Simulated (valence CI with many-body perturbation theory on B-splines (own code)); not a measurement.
Values are calculated unless marked as measured or tabulated.
# Hyperfine factors and g values of Rn LIV

Level of theory: configuration interaction combined with many-body perturbation theory (CI+MBPT): five valence electrons over a frozen Dirac-Fock core [Ar] 3d10, a basis of 9 s, 9 p, 8 d, 6 f, 3 g, 1 h functions for each j, with the one-electron correlation potential Σ1 (screened to all orders), the two-electron term Σ2, the three-electron term Σ3, Breit, model QED; selected single and double excitations, second order for the rest (own B-spline code, finite nucleus).

The last digits are not significant, and no measured levels were compared; by estimate large intervals hold to a few tenths of a per cent, small ones and those within an open d or f shell to about a per cent. Among the levels kept, up to 350 cm⁻¹ of a level comes from second order outside the variational space, and about a tenth of that is noise between levels of different J, which matters for small intervals.

A/g_I is the dipole constant over the nuclear g factor μ/I (μ in nuclear magnetons, uniformly magnetised nucleus), B/Q the quadrupole constant per barn. Both hold the static response of the core; the bare values leave it out. Large factors of s and p1/2 electrons are usually good to 5 to 10 %; those of open d and f shells near neutrality can be off by tens of per cent, and small factors of p3/2, d and f electrons come from cancelling terms and can be off by a factor of two or in sign, in half-filled shells by more. B is blank for J = 1/2, where it vanishes, and for nearly pure S terms. Energies count from the lowest level.

Levels are named by their leading jj configuration (3d3/2^4 stands for four electrons in 3d with j = 3/2), which in mixed levels can hold well under half, so a name can repeat and another be missing. Letters in brackets count levels of one name in rising energy.

| Level | E (× 10³ cm⁻¹) | g | A/g_I (MHz) | A/g_I bare | B/Q (MHz/b) | B/Q bare |
| --- | --- | --- | --- | --- | --- | --- |
| (4s^2 4p1/2^2 4p3/2) J=3/2 | 0.00 | 1.345 | 103000 | 99500 | 211000 | 206000 |
| (4s^2 4p1/2^2 4d3/2) J=3/2 | 1594.1 | 0.784 | 52800 | 53100 | 36900 | 36600 |
| (4s^2 4p1/2 4p3/2^2) J=3/2 | 1665.5 | 1.458 | -113000 | -111000 | 15600 | 15200 |
| (4s^2 4p1/2 4p3/2^2) J=5/2 | 1719.4 | 1.192 | 324000 | 315000 | -626 | -588 |
| (4s^2 4p1/2 4p3/2^2) J=1/2 | 1788.5 | 0.655 | 1200000 | 1170000 |  |  |
| (4s^2 4p1/2^2 4d5/2) J=5/2 | 2024.6 | 1.202 | 27000 | 27300 | 26900 | 26700 |
| (4s 4p1/2^2 4p3/2^2) J=5/2 | 2723.5 | 1.466 | 761000 | 739000 | 45400 | 44200 |
| (4s 4p1/2^2 4p3/2^2) J=1/2 | 2875.0 | 2.058 | 3360000 | 3270000 |  |  |
| (4s 4p1/2^2 4p3/2^2) J=3/2 | 2890.9 | 1.176 | -530000 | -515000 | -31600 | -30800 |
| (4s^2 4p1/2 4p3/2 4d3/2) J=5/2 [a] | 3249.8 | 0.959 | 243000 | 236000 | -23700 | -22800 |
| (4s^2 4p1/2 4p3/2 4d3/2) J=3/2 [a] | 3257.1 | 0.901 | 223000 | 218000 | -129000 | -126000 |
| (4s^2 4p1/2 4p3/2 4d3/2) J=1/2 [a] | 3258.0 | 0.191 | 497000 | 487000 |  |  |
| (4s^2 4p1/2 4p3/2 4d3/2) J=7/2 | 3305.7 | 1.027 | 238000 | 232000 | 234000 | 228000 |
| (4s^2 4p1/2 4p3/2 4d3/2) J=5/2 [b] | 3452.9 | 1.166 | -9290 | -8760 | 220000 | 214000 |
| (4s^2 4p3/2^3) J=3/2 | 3463.9 | 1.311 | 107000 | 103000 | -227000 | -221000 |
| (4s^2 4p1/2 4p3/2 4d3/2) J=3/2 [b] | 3471.2 | 1.195 | 38100 | 36800 | 18200 | 17400 |
| (4s^2 4p1/2 4p3/2 4d3/2) J=1/2 [b] | 3480.2 | 1.700 | 518000 | 501000 |  |  |
| (4s^2 4p1/2 4p3/2 4d5/2) J=7/2 [a] | 3609.7 | 1.308 | -74800 | -72500 | 235000 | 229000 |
| (4s^2 4p1/2 4p3/2 4d5/2) J=9/2 | 3671.2 | 1.186 | 179000 | 174000 | 234000 | 228000 |
| (4s^2 4p1/2 4p3/2 4d5/2) J=3/2 [a] | 3671.5 | 1.351 | -183000 | -177000 | -84800 | -82400 |
| (4s^2 4p1/2 4p3/2 4d5/2) J=5/2 [a] | 3692.0 | 1.122 | 256000 | 250000 | -158000 | -153000 |
| (4s^2 4p1/2^2 4f5/2) J=5/2 | 3783.7 | 0.847 | 2200 | 3460 | 3380 | 2310 |
| (4s^2 4p1/2 4p3/2 4d5/2) J=5/2 [b] | 3800.1 | 1.276 | -85300 | -82700 | 13200 | 13200 |
| (4s^2 4p1/2 4p3/2 4d5/2) J=7/2 [b] | 3808.5 | 1.127 | 209000 | 204000 | -2900 | -2360 |
| (4s^2 4p1/2 4p3/2 4d5/2) J=3/2 [b] | 3834.4 | 0.933 | 363000 | 354000 | 23800 | 23300 |
| (4s^2 4p1/2 4p3/2 4d5/2) J=1/2 | 3849.5 | 1.214 | -403000 | -389000 |  |  |
| (4s^2 4p1/2^2 4f7/2) J=7/2 | 3912.3 | 1.140 | 13000 | 13700 | -2580 | -4110 |
| (4s 4p1/2^2 4p3/2 4d3/2) J=5/2 [a] | 4291.7 | 1.263 | 581000 | 565000 | 64900 | 63100 |
| (4s 4p1/2^2 4p3/2 4d3/2) J=3/2 [a] | 4298.2 | 1.281 | 344000 | 335000 | -1270 | -1610 |
| (4s 4p1/2^2 4p3/2 4d3/2) J=1/2 [a] | 4300.4 | 2.385 | 1860000 | 1800000 |  |  |
| (4s 4p1/2^2 4p3/2 4d3/2) J=7/2 | 4345.2 | 1.255 | 549000 | 534000 | 219000 | 213000 |
| (4s 4p1/2^2 4p3/2 4d3/2) J=3/2 [b] | 4434.4 | 1.001 | 236000 | 230000 | -119000 | -115000 |
| (4s 4p1/2 4p3/2^3) J=3/2 [a] | 4444.4 | 1.544 | 639000 | 621000 | -186000 | -181000 |
| (4s 4p1/2^2 4p3/2 4d3/2) J=1/2 [b] | 4500.8 | 0.546 | 524000 | 511000 |  |  |
| (4s 4p1/2^2 4p3/2 4d3/2) J=5/2 [b] | 4503.1 | 0.919 | -220000 | -213000 | 147000 | 143000 |
| (4s 4p1/2 4p3/2^3) J=5/2 | 4530.5 | 1.303 | 964000 | 936000 | -254000 | -247000 |
| (4s 4p1/2 4p3/2^3) J=1/2 | 4636.7 | 1.360 | -1260000 | -1230000 |  |  |
| (4s 4p1/2^2 4p3/2 4d5/2) J=9/2 | 4642.3 | 1.347 | 432000 | 421000 | 235000 | 229000 |
| (4s 4p1/2 4p3/2^3) J=3/2 [b] | 4647.3 | 1.083 | 169000 | 163000 | -36200 | -35100 |
| (4s 4p1/2^2 4p3/2 4d5/2) J=5/2 [a] | 4734.8 | 1.379 | 670000 | 652000 | -121000 | -117000 |

Time and hardware: the calculation behind this took 3.8 min on one thread of Arm Neoverse V1. The host was shared with other jobs, which can slow a run.
